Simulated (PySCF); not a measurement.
**How methods differ on the ionisation energy of Md(70+)**

Md(70+) [Ar] 3d10 4s2 4p1 [4p1/2^1, M_J = 1/2] → Md(71+) [Ar] 3d10 4s2, as a difference of total energies. Calculation: PySCF 2.14, in an even-tempered Gaussian basis (15 s from 14 bohr⁻², ratio 2.8; 14 p from 19 bohr⁻², ratio 2.8; 8 d from 33 bohr⁻², ratio 2.8; 4 f from 74 bohr⁻², ratio 3); the two-component X2C-1e Hamiltonian. Correlated levels: [Ne] frozen; the 66 highest virtual spinors dropped. "Screened" scales the spin-orbit matrix elements by Boettger's factors to mimic the two-electron term; Breit and QED terms are absent.

```json
{"method": "GHF (spin-free)", "ionisation energy (eV)": "5279.2"}
{"method": "GMP2 (spin-free)", "ionisation energy (eV)": "5280.1"}
{"method": "GHF (screened spin-orbit)", "ionisation energy (eV)": "5668.9"}
{"method": "GMP2 (screened spin-orbit)", "ionisation energy (eV)": "5669.4"}
```

Breit and QED terms and the two-electron picture change are absent.

The spin-free rows lack the spin-orbit shift.

For comparison: 5680 ± 60 eV (theoretical estimate listed by NIST; NIST Atomic Spectra Database, ionization energies).
